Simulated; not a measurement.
Relaxed structures of C2H6BN, closed shell (PBE0-D4/def2-TZVP; forces vanish, vibrations not checked; lower isomers may exist, and structures with a doubtful reference or unclear bonds are left out; Å). Program: an electronic-structure code. Basis: def2-TZVPP. Cores are frozen in the correlated methods.

Problem. Rank them by CCSD(T) energy, lowest first, and give each one's height above the lowest. Links in brackets join atoms within 1.22 times the sum of their covalent radii (1.1 for two metals). (An estimate is asked for; the value comes from the calculation.)
A.
C₂H₆BN ([CH2][BH][NH][CH2])
```
10
angstrom
C -0.9673 0.7669 1.8015
N -0.3369 0.0577 0.9350
B -0.2417 0.2149 -0.5462
C 0.5643 -0.7795 -1.2065
H -1.5331 1.6232 1.4563
H -0.9358 0.5171 2.8546
H -0.8492 1.1488 -0.9896
H 1.0677 -1.5861 -0.6727
H 0.1806 -0.7355 1.3019
H 0.7340 -0.8063 -2.2779
```
B.
C₂H₆BN ([BH3][CH][N][CH2])
```
10
angstrom
C -0.8494 0.6130 1.7515
N -0.4469 0.5585 0.5768
B 0.7763 -0.8793 -1.1077
C -0.0020 0.3936 -0.5816
H -1.8396 0.2419 2.0082
H -0.2149 1.0346 2.5284
H -0.1972 1.2342 -1.2548
H 0.9140 -1.7107 -0.2419
H 1.8140 -0.4117 -1.5513
H 0.1026 -1.2336 -2.0642
```
C.
C₂H₆BN ([CH2][N][BH][CH3])
```
10
angstrom
C -0.8682 0.6218 1.8001
N -0.4543 0.5301 0.6347
B -0.0030 0.4292 -0.6431
C 0.7714 -0.8392 -1.1601
H -1.8674 0.2749 2.0832
H -0.2529 1.0553 2.5952
H -0.2300 1.3670 -1.3594
H 0.9117 -1.6097 -0.3999
H 1.7546 -0.5471 -1.5431
H 0.2379 -1.2822 -2.0074
```

Solution. By the calculation: C (0.0 kJ/mol), A (125.5 kJ/mol), B (255.6 kJ/mol). Heights count from the lowest.

The T1 diagnostic stays at or below 0.023. The restricted Hartree–Fock reference is unstable towards an unrestricted one at one or more of these structures.

For scale, one of the runs: CCSD(T)/def2-TZVPP, 208 basis functions, launched by `dft run in.yaml --threads 2 --pin off --events-out ev --progress --plain --max-ram 4352MiB`. Time: 82 s of wall clock on 2 CPU threads of an Arm Neoverse V2; the host was shared. Peak host memory: 2.9 GiB.
